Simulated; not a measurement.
Basis sets compared for InMe2(TeMe) (C3H9InTe). The state is a singlet with charge 0. Geometry PBE-D4/def2-SVP. The program on 2 threads of AMD EPYC 7R13 on a shared host; times are rough, and most runs start from earlier orbitals.

```xyz
14

In   -0.120   -0.805    0.093
C    -0.509    0.160   -1.832
H    -1.605    0.226   -1.986
H    -0.074   -0.451   -2.647
H    -0.079    1.178   -1.863
C    -0.427   -2.905    0.613
H    -0.236   -3.552   -0.266
H    -1.478   -3.046    0.936
H     0.242   -3.200    1.443
Te    0.858    0.781    2.101
C     0.851    2.670    0.983
H     0.969    2.471   -0.096
H     1.705    3.270    1.347
H    -0.097    3.204    1.175
```

In the def2 sets In, Te take a core potential; there is no spin–orbit coupling. B3LYP takes the VWN-RPA correlation.

Binding counts from free atoms (In doublet, C triplet, H doublet, Te triplet) in the same basis, without a counterpoise term.

```json
{"level": "PBE-D4/def2-SVP", "functions": "139", "energy (Eh)": "-577.6415", "HOMO (eV)": "-4.87", "LUMO (eV)": "-1.64", "binding per atom (eV)": "3.55", "wall time": "2.3 s"}
{"level": "PBE-D4/def2-TZVP (with forces)", "functions": "247", "energy (Eh)": "-577.7983", "HOMO (eV)": "-4.99", "LUMO (eV)": "-1.74", "binding per atom (eV)": "3.54", "wall time": "5.5 s"}
{"level": "B3LYP-D4/def2-TZVP", "functions": "247", "energy (Eh)": "-578.1534", "HOMO (eV)": "-5.75", "LUMO (eV)": "-1.31", "binding per atom (eV)": "3.49", "wall time": "7.5 s"}
{"level": "PBE0-D4/def2-SVP", "functions": "139", "energy (Eh)": "-577.6868", "HOMO (eV)": "-5.86", "LUMO (eV)": "-1.00", "binding per atom (eV)": "3.51", "wall time": "4 s"}
{"level": "PBE0-D4/def2-TZVP", "functions": "247", "energy (Eh)": "-577.8368", "HOMO (eV)": "-5.95", "LUMO (eV)": "-1.07", "binding per atom (eV)": "3.50", "wall time": "8 s"}
```

(1) Estimate the rows for PBE-D4/def2-TZVPD, B3LYP-D4/def2-TZVPD, PBE0-D4/def2-TZVPD.

## Answers

(1) 
```json
{"level": "PBE-D4/def2-TZVPD", "functions": "307", "energy (Eh)": "-577.7992", "HOMO (eV)": "-5.01", "LUMO (eV)": "-1.76", "binding per atom (eV)": "3.54", "wall time": "4.5 s"}
{"level": "B3LYP-D4/def2-TZVPD", "functions": "307", "energy (Eh)": "-578.1542", "HOMO (eV)": "-5.76", "LUMO (eV)": "-1.33", "binding per atom (eV)": "3.49", "wall time": "6 s"}
{"level": "PBE0-D4/def2-TZVPD", "functions": "307", "energy (Eh)": "-577.8376", "HOMO (eV)": "-5.96", "LUMO (eV)": "-1.08", "binding per atom (eV)": "3.50", "wall time": "4.3 s"}
```
